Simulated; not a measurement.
All-electron atom: Al IV in [He] 2s2 2p5.5 3p0.5 (fractional occupations, a model configuration).

Method: scalar-relativistic Kohn-Sham, exchange-only B88, spin-polarised, spherical densities, point nucleus; open shells are filled with parallel spins first; computed with a radial shooting solver on a logarithmic mesh with Libxc functionals.

Energy parts (hartree):
part                  energy
total             -238.97007
kinetic            239.80338
electron-nucleus  -556.50033
Hartree             94.75805
exchange           -17.03118

Orbitals (lengths in bohr, moments of r in powers of bohr; <r^-3> diverges for s and p1/2):
orbital	occ.	eigenvalue (hartree)	<r^-3>	<r>	<r^2>	<1/r>
1s up	1	-57.36222	-	0.1202	0.01945	12.63
1s down	1	-57.33282	-	0.1201	0.01943	12.64
2s up	1	-5.56714	-	0.6142	0.4507	2.384
2s down	1	-5.50864	-	0.6154	0.4523	2.377
2p up	3	-4.17378	37.91	0.5821	0.4270	2.270
2p down	2.5	-4.10931	37.67	0.5840	0.4297	2.263
3s up	0	-1.32665	-	1.993	4.526	0.6894
3p up	0.5	-1.05061	3.909	2.209	5.613	0.6117
3d up	0	-0.70204	0.2016	2.617	7.948	0.4568

The highest occupied level is 3p up at -28.588 eV. The configuration is held as typed, so some empty levels lie below it. Spin moment in Bohr magnetons: 1.

Run time: the run behind this took 0.11 s on one thread (processor not recorded).
